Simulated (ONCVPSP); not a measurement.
# Pseudopotential generation for lawrencium (Lr): ONCV, LDA (Perdew-Zunger), scalar-relativistic.

ONCVPSP 4.0.1 input, shortened (lines: element, Z, core and valence counts, functional; n l f; lmax; l rc ep ncon nbas qcut; lloc lpopt rc5 dvloc0; l nproj debl; icmod fcfact rcfact), LDA (Perdew-Zunger), scalar-relativistic:

```
  Lr 103.00   12    6        3      upf
    1    0    2.00
    2    0    2.00
    2    1    6.00
    3    0    2.00
    3    1    6.00
    3    2   10.00
    4    0    2.00
    4    1    6.00
    4    2   10.00
    4    3   14.00
    5    0    2.00
    5    1    6.00
    5    2   10.00
    5    3   14.00
    6    0    2.00
    6    1    6.00
    7    0    2.00
    7    1    1.00
    3
    0    1.75    0.00    3    8    6.80
    1    2.65    0.00    4    7    5.20
    2    1.10    0.00    4    8   11.90
    3    1.10    0.00    5   10   18.00
    2    5    1.10    0.00
    0    2    0.60
    1    2    1.90
    2    0    0.70
    3    1    2.20
    3    6.00    1.10
```

All-electron outer shells of the reference configuration (LDA (Perdew-Zunger), scalar-relativistic, ld1.x):

```
shell  level (eV)  outermost node (bohr)  outermost maximum (bohr)
   5p     -321.82                   0.34                      0.58
   5d     -160.58                   0.36                      0.64
   6s      -73.99                   0.62                      1.07
   6p      -32.61                   0.72                      1.32
   5f      -14.47                   0.35                      0.76
   7s       -6.82                   1.40                      2.79
   7p       -1.99                   1.84                      4.22
```

(1) Estimate the cutoffs (Ha) at which the residual kinetic energy of the hardest occupied pseudo-wave falls to 1 and 0.1 mHa per electron.

(2) What does a ghost test show?

(3) Which valence shell sets the plane-wave cutoff?

Results:

(1) 103 Ha and 118 Ha.

(2) Ghosts flagged at negative energy: s at -235.1 eV, p at -50.4 eV; no localised positive-energy state flagged. A true bound ghost makes a file unfit for plane-wave use.

(3) 5f: 103 Ha for 1 mHa per electron, against 63 Ha for 5d.

Its largest configuration-test error is +252 meV (5d10 5f13 6s2 6p6 6d1 7s2 7p0). 1 of 4 tests not solved or not reliable.

Timing: the ONCVPSP run behind this took 7.7 s on one thread (processor not recorded).
